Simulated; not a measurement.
Effect of the nuclear size on the einsteinium ion Es80+, [Ar] 3d1. Method: Dirac Kohn-Sham, LDA (Slater exchange, Perdew-Wang correlation), spin-unpolarised, spherical densities, finite nucleus; open shells are shared between the two j in proportion to 2j + 1; Fermi nuclear charge, rms radius 5.85 fm; computed with a radial shooting solver on a logarithmic mesh with Libxc functionals. The rms radius is varied about that value; shifts are against it.

| rms radius (fm) | total energy shift (eV) | density at nucleus (e/bohr^3) | 1s1/2 shift (meV) | 2s1/2 shift (meV) | 3s1/2 shift (meV) | 3p1/2 shift (meV) | 3d5/2 shift (meV) | 4s1/2 (empty) shift (meV) | 4p1/2 (empty) shift (meV) |
|---|---|---|---|---|---|---|---|---|---|
| 4.7506 | -249 | 1.273e+07 | -94900 | -17500 | -4700 | -552 | 118 | -1810 | -229 |
| 5.4176 | -99.9 | 1.165e+07 | -38100 | -7040 | -1890 | -222 | 47.5 | -726 | -92.4 |
| 5.8505 | 0 | 1.106e+07 | 0.000 | 0.000 | 0.000 | 0.000 | 0.000 | 0.000 | 0.000 |
| 6.4004 | 131 | 1.041e+07 | 49800 | 9190 | 2460 | 291 | -62.1 | 947 | 121 |
| 6.6052 | 180 | 1.019e+07 | 68700 | 12700 | 3400 | 402 | -85.7 | 1310 | 167 |

Slopes of the eigenvalues against <r^2> in GHz/fm^2, as finite differences over the two radii next to the reference (eigenvalue slopes, not the field-shift constants of lines): 1s1/2 1830000, 2s1/2 338000, 3s1/2 90600, 3p1/2 10700, 3d5/2 -2280, 4s1/2 (empty) 34800, 4p1/2 (empty) 4440.

Time and hardware: 5 timed runs behind this took 0.08 s of wall time each, on one thread (processor not recorded).
